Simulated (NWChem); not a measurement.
|  | SMILES | formula | geometry optimised at |
|---|---|---|---|
| A | C(=C)OC | C3H6O | PBE0/def2-SVP |
| B | CN(C)[SiH3] | C2H9NSi | PBE0/def2-SVP |
| C | C[Si]OC | C2H6OSi, singlet | PBE0/def2-SVP |
| D | C([SiH3])C=O | C2H6OSi | PBE0/def2-SVP |

Question: Rank by solvation free energy in water, lowest first, as NWChem gives it at PBE0/def2-SVP with SMD on gas-phase geometries. Flexible species stand in one conformer each, which need not be the lowest.

Answer: D (-2.1 kcal/mol), C (-1.4 kcal/mol), A (-0.6 kcal/mol), B (2.2 kcal/mol)
